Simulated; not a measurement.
The numbers below are computed, except where a source is named.
Ionisation ladder of lithium, from Li I to Li III. Each ion is in the ground configuration listed by NIST, and IE = E(next ion) - E(this ion), with E = 0 for the bare nucleus. Code: a radial shooting solver on a logarithmic mesh with Libxc functionals. Model: scalar-relativistic Kohn-Sham, LDA (Slater exchange, VWN5 correlation), spin-polarised, spherical densities, finite nucleus; open shells are filled with parallel spins first; Fermi nuclear charge, rms radius 2.444 fm.

| species | configuration | E (hartree) | IE, Delta-SCF (eV) | -e(HOMO) (eV) | HOMO | <r> HOMO (bohr) | IE, NIST (eV) | kind | error (eV) |
|---|---|---|---|---|---|---|---|---|---|
| Li I | [He] 2s1 | -7.34475 | 5.474 | 3.165 | 2s up | 3.82 | 5.392 | exp. | +0.082 |
| Li II | [He] | -7.14359 | 74.587 | 59.606 | 1s | 0.585 | 75.640 | theory | -1.053 |
| Li III | 1s1 | -4.40258 | 119.80 | 102.01 | 1s up | 0.510 | 122.45 | theory | -2.7 |

Reference values: NIST Atomic Spectra Database (exp. = measured, semi-emp. = semi-empirical, theory = theoretical value adopted there). The ionisation energy per charge of the ion left behind rises most, in proportion, at Li II ([He]), from 5.474 to 37.293 eV.

Cost: 3 timed runs behind this needed 0.02 to 2.7 s of wall time each, on one thread (processor not recorded).
